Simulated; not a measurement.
Born–Oppenheimer molecular dynamics of GaH₅O₄ (10 atoms, charge 0, multiplicity 1). It starts at the highest image of a converged band. Of that band: A structure lower than the last end lies on the path between it and the top, so the climb from that side starts below the end, which may itself be a saddle point or a shallow side well. A vibrational analysis at the climbing image gives one clearly imaginary mode, 1059i cm⁻¹: a first-order saddle point.

The calculation used RKS BLYP-D4/def2-SVP.

```
ensemble                      : NVE (velocity Verlet)
time step                     : 0.5 fs
steps asked                   : 200
starting velocities drawn for : 100 K
seed                          : 10646
```

First frame:

```xyz
10
Properties=species:S:1:pos:R:3
Ga 0.506 -0.535 -0.009
H -1.095 -1.412 0.392
O 1.849 -0.564 1.204
O 0.849 -0.759 -1.764
H -1.451 -0.445 0.295
O -1.004 0.746 0.365
O -1.320 1.776 -0.639
H 1.536 -0.358 2.106
H 1.801 -0.921 -1.910
H -1.671 2.472 -0.040
```

Q: How far do the bonds stretch over the last three quarters of this one trajectory? (Pairs bonded in most of those frames.)

A: 
| bond | mean (Å) | spread (Å) | shortest | longest |
| --- | --- | --- | --- | --- |
| Ga1–H2 | 1.600 | 0.087 | 1.45 | 1.73 |
| Ga1–O3 | 1.831 | 0.015 | 1.81 | 1.85 |
| Ga1–O4 | 1.821 | 0.019 | 1.79 | 1.85 |
| O3–H8 | 0.978 | 0.008 | 0.96 | 0.99 |
| O4–H9 | 0.978 | 0.006 | 0.97 | 0.99 |
| H5–O6 | 0.989 | 0.014 | 0.97 | 1.01 |
| O6–O7 | 1.492 | 0.018 | 1.47 | 1.52 |
| O7–H10 | 0.987 | 0.017 | 0.96 | 1.01 |

Mean temperature of the second half: 584 K. The conserved energy stayed within 0.083 meV per atom of its start (net change 0.042 meV per atom), so the integration is sound. The kinetic energy rose, since the run started high on the potential surface and went downhill. It ends in pieces (GaH3O2 + H2O2), so much of that is their flight and rotation, not heat. A run of 0.1 ps of so small a system gives no equilibrium averages. The orbitals stay closed-shell, which can raise the energy where a bond breaks towards radicals; this wasn't checked here.

Run time: 3.1 min on 2 threads of AMD EPYC 9R45 96-Core Processor (Zen 5) (shared host), peak memory 0.17 GiB.
